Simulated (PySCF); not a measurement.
## Magnetic susceptibility: [closo-8-(OMe)B11H10]2-, charge -2

Cartesian coordinates in Å; atom numbers follow the order of the lines, from 1:
```xyz
26

B     1.374    0.040   -0.378
B    -1.111    0.821   -1.683
B     0.287    1.395   -0.747
B    -1.286    1.182    0.074
B     0.306   -1.241    0.276
B     0.780   -1.315   -1.338
B    -0.937   -1.181   -1.250
B    -1.342   -0.527    0.621
B     0.605    0.190   -1.986
B     0.131    0.452    0.813
B    -2.154   -0.094   -0.770
H     2.566    0.178   -0.157
H    -1.531    1.447   -2.645
H     0.722    2.525   -0.854
H    -1.881    2.120    0.564
H     0.599   -2.152    1.036
H     1.397   -2.258   -1.812
H    -1.431   -2.125   -1.831
H    -1.909   -1.017    1.582
H     1.085    0.524   -3.059
O     0.553    0.991    2.197
C     1.436    0.229    2.911
H     0.998   -0.732    3.248
H     1.746    0.784    3.820
H     2.349   -0.021    2.341
H    -3.352   -0.213   -0.974
```

Total charge -2.

Method: GIAO PBE0/def2-SVP magnetisability, rotational g tensor and spin-rotation constants, non-relativistic, gas phase in PySCF. Geometry: GFN2-xTB.

For an ion the centre-of-mass motion in the field is neglected. The highest occupied orbital is unbound at this level, so the values depend on the basis.

Problem. What are the magnetisability and the molar susceptibility?

Solution. Isotropic -2683 × 10⁻³⁰ J/T², or -161.6 × 10⁻⁶ cm³/mol; principal values -2998, -2724, -2327 × 10⁻³⁰ J/T², anisotropy 585 × 10⁻³⁰ J/T² (root of half the summed squared differences of the principal values). The susceptibility is in cgs units.

Problem. Split it along the inertial axes a, b, c into diamagnetic and paramagnetic parts about the centre of mass, with the quadrupole moment.

Solution. 
```
axis  χ (10⁻⁶ cm³/mol)  diamagnetic (10⁻⁶ cm³/mol)  paramagnetic (10⁻⁶ cm³/mol)  summed x² of all electrons (Å²)  quadrupole Θ (D Å)
   a            -180.3                      -961.3                        781.0                            265.1               -6.37
   b            -140.6                     -1547.8                       1407.2                            126.9               -2.62
   c            -163.9                     -1663.3                       1499.5                             99.7               +8.99
```
Anisotropies 2χaa − χbb − χcc = -56.1 and 2χbb − χaa − χcc = +63.0 × 10⁻⁶ cm³/mol. Θ is traceless in Buckingham's convention.

Problem. And the rotational g tensor?

Solution. 
| axis | rotational constant (GHz) | g | nuclear part | electronic part |
| --- | --- | --- | --- | --- |
| a | 1.6084 | -0.0168 | 0.5733 | -0.5901 |
| b | 0.9043 | -0.0273 | 0.5706 | -0.5978 |
| c | 0.8287 | -0.0186 | 0.5652 | -0.5837 |

Asymmetric top; isotopes 11B, 12C, 1H, 16O; no vibrational averaging.

The PySCF run behind this (26 atoms in its input) took 3.5 min of wall time on one thread of Intel Xeon at 2.5 GHz, with a peak memory of 1.2 GiB. The host was shared, so the time is rough.
